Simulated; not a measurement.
The gradient vanishes at this geometry of [BCl2]+.

```xyz
3

Cl    -1.5883    -0.3139     0.0157
B      0.0000    -0.0002    -0.0001
Cl     1.5884     0.3141    -0.0156
```
Charge +1, spin multiplicity 1.

Question: Is this stationary point a minimum or a saddle point for PBE-D3(BJ)/def2-TZVP, restricted as run? Give the evidence from the Hessian.

Answer: Minimum. Modes (cm⁻¹): 316, 316, 551, 1454. The finite-difference Hessian keeps the D3 coordination weights fixed.
